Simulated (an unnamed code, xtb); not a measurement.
## Two isomers of C5H8F2

We compare X, `FC1(F)CCCC1`, a singlet, with Y, `F[C@@H]1CC[C@@H](F)C1`, a singlet. Both are isolated molecules in the gas phase, relaxed with PBE-D3(BJ)/def2-SVP; the shapes shown needn't be the lowest conformers.

X (Å):

```xyz
15

C    -0.5028   -0.9135    0.3322
C     0.9005   -0.4235    0.6757
C     1.6604   -0.5430   -0.6608
C     0.8972   -1.6234   -1.4979
C    -0.2878   -2.0831   -0.6237
F    -1.1919    0.0924   -0.3217
F    -1.2450   -1.2449    1.4338
H     0.8740    0.5986    1.0994
H     1.3132   -1.1050    1.4469
H     2.7243   -0.8063   -0.5041
H     1.6482    0.4278   -1.1935
H     0.5262   -1.1799   -2.4424
H     1.5485   -2.4730   -1.7805
H    -0.0287   -2.9710   -0.0123
H    -1.2124   -2.3125   -1.1871
```

Y (Å):

```yaml
atoms:
  - { symbol: C, position_ang: [0.2957, -0.5281, 1.2811] }
  - { symbol: C, position_ang: [-0.9365, 0.3776, 1.2299] }
  - { symbol: C, position_ang: [-0.6749, 1.2250, -0.0238] }
  - { symbol: C, position_ang: [0.8036, 1.5902, 0.1248] }
  - { symbol: C, position_ang: [1.4564, 0.3505, 0.7706] }
  - { symbol: F, position_ang: [0.1063, -1.5907, 0.3832] }
  - { symbol: F, position_ang: [0.9093, 2.6705, 1.0153] }
  - { symbol: H, position_ang: [0.4825, -0.9755, 2.2804] }
  - { symbol: H, position_ang: [-1.8751, -0.2087, 1.2113] }
  - { symbol: H, position_ang: [-0.9468, 1.0303, 2.1273] }
  - { symbol: H, position_ang: [-1.3111, 2.1256, -0.1215] }
  - { symbol: H, position_ang: [-0.8068, 0.6007, -0.9317] }
  - { symbol: H, position_ang: [1.2861, 1.9031, -0.8254] }
  - { symbol: H, position_ang: [2.0586, -0.2373, 0.0508] }
  - { symbol: H, position_ang: [2.1274, 0.6850, 1.5855] }
```

Energies in hartree; the thermal terms are from GFN2-xTB frequencies at re-optimised GFN2-xTB minima (ideal gas, soft modes damped towards free rotors, one conformer each, 298.15 K, 1 atm) and include the zero-point energy:

|  | X | Y |
| --- | --- | --- |
| E, CCSD(T)/def2-SVP | −393.733462 | −393.720413 |
| E, MP2/def2-SVP | −393.643867 | −393.630150 |
| E, MP2/def2-TZVPP | −394.383831 | −394.373362 |
| zero-point energy | 0.122515 | 0.122436 |
| H(298 K) − E | 0.129871 | 0.129834 |
| G(298 K) − E | 0.092657 | 0.092276 |

Correct the CCSD(T) difference for the basis set by the MP2 change, then work out ΔE, ΔE₀, ΔH and ΔG for X → Y in kcal/mol (1 Eh = 627.51 kcal/mol) and the equilibrium ratio [Y]/[X].

1. Differences Y − X: CCSD(T) +0.013049, MP2 in the small set +0.013717, MP2 in the large set +0.010469 Eh.
2. ΔE = +0.013049 + (+0.010469 − (+0.013717)) = +0.009801 Eh = +6.15 kcal/mol.
3. ΔE₀ = ΔE + ΔZPE = +0.009801 + (−0.000079) Eh = +6.10 kcal/mol.
4. ΔH = ΔE + (−0.000037) Eh = +6.13 kcal/mol.
5. ΔG = ΔE + (−0.000381) Eh = +5.91 kcal/mol, so ΔS = (ΔH − ΔG)/T = +3.0 J/(mol K).
6. kT = 0.9442 mEh, so K = [Y]/[X] = exp(−ΔG/kT) = exp(−9.98) ≈ 4.6 × 10^−5.

Structure X is favoured at this temperature. An error of 1 kcal/mol in ΔG would change K by a factor of 5.4. Mirror images and further conformers aren't counted.

As drawn, both hold the same kinds of bond in the same numbers.

Other levels gave ΔE = +2.1 (GFN2-xTB); +8.6 (HF/STO-3G, GFN2-xTB geometries); +8.3 (r2SCAN-D4/def2-SVP, GFN2-xTB geometries); +8.1 (PBE-D3(BJ)/def2-SVP); +7.3 (HF/def2-SVP); +8.6 (MP2/def2-SVP); +8.2 (CCSD(T)/def2-SVP) kcal/mol. The correlated steps freeze 7 core orbitals. Programs: unnamed code, xtb 6.7.1.

Wall times with 15 atoms in the input: unnamed code (10 runs), 0.24 to 43 s each. They ran on 2 threads of Arm Neoverse V2. Each time covers all that its run computed. The hosts were shared with other jobs. The unnamed code was a development build.
